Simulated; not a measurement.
Ionisation ladder of neodymium, from Nd XXIII to Nd XLIV. Each ion is in the ground configuration listed by NIST, and IE = E(next ion) - E(this ion). Method: non-relativistic Kohn-Sham, PBE, spin-polarised, spherical densities, point nucleus; open shells are filled with parallel spins first (spin-orbit coupling, left out, can overturn this in heavy ions); relativity is left out, which matters for an element this heavy; computed with a radial shooting solver on a logarithmic mesh with Libxc functionals.

species,configuration,E (hartree),"IE, Delta-SCF (eV)","IE, NIST (eV)",kind,error (eV)
Nd XXIII,[Kr] 4d2,-9079.0612,678.09,678,theory,+0.1
Nd XXIV,[Kr] 4d1,-9054.1418,715.22,714,theory,+1.2
Nd XXV,[Kr],-9027.8579,856.05,859,theory,-2.9
Nd XXVI,[Ar] 3d10 4s2 4p5,-8996.3985,893.37,896,theory,-2.6
Nd XXVII,[Ar] 3d10 4s2 4p4,-8963.5677,930.41,939,theory,-8.6
Nd XXVIII,[Ar] 3d10 4s2 4p3,-8929.3757,978.89,978,theory,+0.9
Nd XXIX,[Ar] 3d10 4s2 4p2,-8893.4022,1017.6,1049,theory,-31.4
Nd XXX,[Ar] 3d10 4s2 4p1,-8856.0072,1055.9,1092,theory,-36.1
Nd XXXI,[Ar] 3d10 4s2,-8817.2036,1152.9,1191,theory,-38.1
Nd XXXII,[Ar] 3d10 4s1,-8774.8353,1196.0,1238.4,semi-emp.,-42.5
Nd XXXIII,[Ar] 3d10,-8730.8849,2144.9,2134,theory,+10.9
Nd XXXIV,[Ar] 3d9,-8652.0612,2238.2,2224,theory,+14.2
Nd XXXV,[Ar] 3d8,-8569.8099,2332.5,2321,theory,+11.5
Nd XXXVI,[Ar] 3d7,-8484.0908,2427.9,2425,theory,+2.9
Nd XXXVII,[Ar] 3d6,-8394.8681,2524.0,2525,theory,-1.0
Nd XXXVIII,[Ar] 3d5,-8302.1124,2649.7,2627,theory,+22.7
Nd XXXIX,[Ar] 3d4,-8204.7377,2750.8,2758,theory,-7.2
Nd XL,[Ar] 3d3,-8103.6463,2853.0,2861,theory,-8.0
Nd XLI,[Ar] 3d2,-7998.8003,2956.1,2974,theory,-17.9
Nd XLII,[Ar] 3d1,-7890.1665,3059.9,3078,theory,-18.1
Nd XLIII,[Ar],-7777.7185,3346.4,3371,theory,-24.6
Nd XLIV,[Ne] 3s2 3p5,-7654.7423,3436.1,3465,theory,-28.9

Reference values: NIST Atomic Spectra Database (exp. = measured, semi-emp. = semi-empirical, theory = theoretical value adopted there). The ionisation energy per charge of the ion left behind rises most, in proportion, at Nd XXXIII ([Ar] 3d10), from 37.374 to 64.997 eV. Relativity is left out here, which matters for elements this heavy. Open shells are spherical and high-spin; term and fine-structure splittings are not resolved.

Cost: 23 timed runs behind this needed 0.09 to 0.16 s of wall time each (median 0.12 s), on one thread (processor not recorded).
